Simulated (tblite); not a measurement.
Species: C6H5BrN2.
Bonds: C1–N2, N2–C3 (aromatic), C3–Br4, C3–C5 (aromatic), C5–C6 (aromatic), C6–C7 (aromatic), C7–C8, C8–N9 (triple), N2–C7 (aromatic). Hydrogens: H10, H11, H12 on C1; H13 on C5; H14 on C6.

Computed with GFN2-xTB (tblite), gas phase: L-BFGS steps from a force-field or distance-geometry start until the largest atomic force falls under 0.01 eV/Å.

Step 9: E = -688.2029 eV
```
atom  x, y, z in Å  |  force x, y, z in eV/Å
C1     -1.3670    1.1898    0.3262    0.074  -0.035  -0.023
N2     -0.2015    0.3969    0.0296   -0.010  -0.097   0.025
C3      1.0116    0.8580   -0.3554   -0.016  -0.027   0.002
Br4     1.3380    2.6892   -0.5738   -0.041   0.084   0.011
C5      1.8867   -0.1890   -0.5454   -0.004   0.011   0.001
C6      1.1755   -1.3590   -0.2624   -0.020   0.086   0.006
C7     -0.1114   -0.9722    0.0925    0.049  -0.064  -0.027
C8     -1.1699   -1.8078    0.4584    0.015   0.001   0.009
N9     -2.0085   -2.5335    0.7573   -0.038   0.049   0.001
H10    -1.1610    1.8821    1.1476    0.007  -0.054  -0.019
H11    -2.1863    0.5279    0.6093    0.063   0.031  -0.019
H12    -1.6625    1.7767   -0.5480    0.014  -0.044   0.013
H13     2.9099   -0.0925   -0.8495   -0.018  -0.060   0.002
H14     1.5458   -2.3671   -0.3086   -0.074   0.119   0.019
```

Step 10: E = -688.2046 eV
```
atom  x, y, z in Å  |  force x, y, z in eV/Å
C1     -1.3647    1.1896    0.3256    0.061  -0.053  -0.020
N2     -0.2002    0.3952    0.0290    0.021  -0.043   0.017
C3      1.0136    0.8575   -0.3560   -0.047   0.010   0.007
Br4     1.3296    2.6960   -0.5715   -0.035  -0.013   0.015
C5      1.8886   -0.1900   -0.5459   -0.021   0.055   0.001
C6      1.1758   -1.3586   -0.2626    0.021   0.046  -0.002
C7     -0.1099   -0.9738    0.0921   -0.027  -0.029  -0.004
C8     -1.1702   -1.8080    0.4590   -0.012  -0.027   0.014
N9     -2.0116   -2.5311    0.7577    0.012   0.089  -0.015
H10    -1.1614    1.8822    1.1472    0.024  -0.056  -0.016
H11    -2.1828    0.5270    0.6082    0.041   0.022  -0.011
H12    -1.6624    1.7764   -0.5474    0.024  -0.043   0.000
H13     2.9117   -0.0959   -0.8502   -0.013  -0.054   0.002
H14     1.5432   -2.3671   -0.3075   -0.050   0.096   0.012
```

Step 11: E = -688.2057 eV
```
atom  x, y, z in Å  |  force x, y, z in eV/Å
C1     -1.3619    1.1885    0.3248    0.028  -0.044  -0.011
N2     -0.1990    0.3931    0.0291    0.028   0.009   0.008
C3      1.0142    0.8571   -0.3563   -0.064   0.062   0.011
Br4     1.3231    2.7003   -0.5695   -0.032  -0.071   0.017
C5      1.8892   -0.1895   -0.5461    0.017   0.057  -0.011
C6      1.1763   -1.3572   -0.2627    0.015   0.018   0.000
C7     -0.1092   -0.9755    0.0916   -0.042   0.011   0.005
C8     -1.1700   -1.8080    0.4594   -0.019  -0.033   0.010
N9     -2.0140   -2.5282    0.7579    0.011   0.083  -0.011
H10    -1.1612    1.8810    1.1466    0.041  -0.050  -0.008
H11    -2.1795    0.5268    0.6073    0.011  -0.001  -0.001
H12    -1.6618    1.7754   -0.5470    0.034  -0.039  -0.015
H13     2.9127   -0.0994   -0.8508   -0.019  -0.040   0.003
H14     1.5405   -2.3650   -0.3065   -0.009   0.038   0.003
```

Task: Estimate the geometry and energy of step 12. (The exact step hangs on the optimiser's Hessian estimate; all steps are aligned on step 11, rigid shifts and turns removed.)

Result: E = -688.2065 eV, largest force 0.079 eV/Å
```
atom  x, y, z in Å  |  force x, y, z in eV/Å
C1     -1.3595    1.1870    0.3241   -0.010  -0.023   0.001
N2     -0.1981    0.3916    0.0295    0.014   0.038   0.001
C3      1.0135    0.8577   -0.3563   -0.024   0.050   0.003
Br4     1.3183    2.7017   -0.5679   -0.027  -0.072   0.016
C5      1.8897   -0.1883   -0.5464   -0.009   0.055  -0.004
C6      1.1766   -1.3554   -0.2627    0.026  -0.006  -0.006
C7     -0.1088   -0.9764    0.0912   -0.044   0.034   0.013
C8     -1.1696   -1.8079    0.4597   -0.007  -0.017   0.001
N9     -2.0159   -2.5251    0.7579   -0.015   0.056   0.000
H10    -1.1603    1.8792    1.1460    0.049  -0.037   0.002
H11    -2.1771    0.5267    0.6066   -0.012  -0.023   0.006
H12    -1.6608    1.7739   -0.5470    0.039  -0.034  -0.027
H13     2.9129   -0.1025   -0.8510    0.000  -0.020  -0.003
H14     1.5385   -2.3627   -0.3058    0.020  -0.001  -0.003
```

The energy changes by -0.0008 eV. The first-order estimate −F·Δx gives -0.0011 eV and the mean of the old and new forces, exact on a quadratic surface, -0.0008 eV. The step makes an angle of 57° with the force vector and moves no atom by more than 0.005 Å.

What follows is the cost of the whole relaxation. Time: 0.2 s of wall time. Hardware: an Arm Neoverse V2 with one thread, on a shared host.
